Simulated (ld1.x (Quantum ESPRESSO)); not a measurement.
## Building the PAW potential for Ne (Z = 10) (PBEsol, non-relativistic).

| Item | Value |
| --- | --- |
| Element | neon |
| Generator | ld1.x (Quantum ESPRESSO) 7.5 |
| Type | PAW |
| Functional | PBEsol |
| Relativity | non-relativistic |
| Frozen core | [He] |
| Valence charge | 8 |
| Reference configuration | 2s2 2p4 (charge +2) |
| Partial waves | 2s (bound): rcut 0.60, rcutus 0.65 bohr; 2s channel at -2.75 Ry: rcut 0.60, rcutus 0.65 bohr; 2p (bound): rcut 1.30, rcutus 1.45 bohr; 2p channel at -2 Ry: rcut 1.30, rcutus 1.45 bohr; 3d channel at 0.35 Ry: rc 1.45 bohr |
| Local potential | the d channel |
| Core correction | Bessel-smoothed model core inside 0.55 bohr |
| Augmentation charge | PSQ, inside the norm-conserving radii |

(1) Does the generator finish with these settings?

## Answers

(1) No. ld1.x (Quantum ESPRESSO) 7.5 stopped with "find_q: problem finding q": no Bessel wave vectors were found for the pseudised augmentation function at its matching radius.

Timing: the calculation behind this lasted 0.1 s of wall time on one thread (processor not recorded).
